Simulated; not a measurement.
Species: C$_{2}$H$_{4}$Si$_{2}$, SMILES `[SiH2]=[Si]1C=C1` (charge 0, multiplicity 1).

Q: Give a relaxed geometry from B3LYP-D3(BJ)/def2-TZVP.

A: This is not unique; one that fits is the end point of this relaxation (other conformers can exist; outside a Z-matrix the atoms follow the SMILES, hydrogens last).
Cartesian coordinates (Å) in one orientation:
```xyz
8

Si     2.137     0.527     0.799
Si     0.113    -0.116    -0.025
C     -1.355     0.270    -0.987
C     -1.662    -0.282     0.201
H      2.907     0.229    -0.460
H      2.374    -0.730     1.593
H     -1.929     0.639    -1.827
H     -2.584    -0.537     0.707
```
